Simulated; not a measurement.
All-electron atom: neutral roentgenium in [Rn] 5f14 6d10 7s1 (a chosen configuration; the ground configuration is not known). Calculated with a radial shooting solver on a logarithmic mesh with Libxc functionals: scalar-relativistic Kohn-Sham, exchange-only r2SCAN, spin-unpolarised, spherical densities, finite nucleus; meta-GGA in the generalised Kohn-Sham scheme; Fermi nuclear charge, rms radius 6.05 fm (estimated from 0.836 A^(1/3) + 0.57 fm).

X-ray form factor f0, the Fourier transform of the density (f0(0) = 111):

| sin(theta)/lambda (1/angstrom) | f0 (electrons) |
|---|---|
| 0.05 | 109.599 |
| 0.1 | 105.869 |
| 0.15 | 100.820 |
| 0.2 | 95.339 |
| 0.25 | 89.945 |
| 0.3 | 84.864 |
| 0.4 | 75.848 |
| 0.5 | 68.249 |
| 0.6 | 61.819 |
| 0.8 | 51.630 |
| 1 | 44.099 |
| 1.25 | 37.291 |
| 1.5 | 32.248 |
| 2 | 24.473 |

Run time: the run behind this took 0.15 s on one thread (processor not recorded).
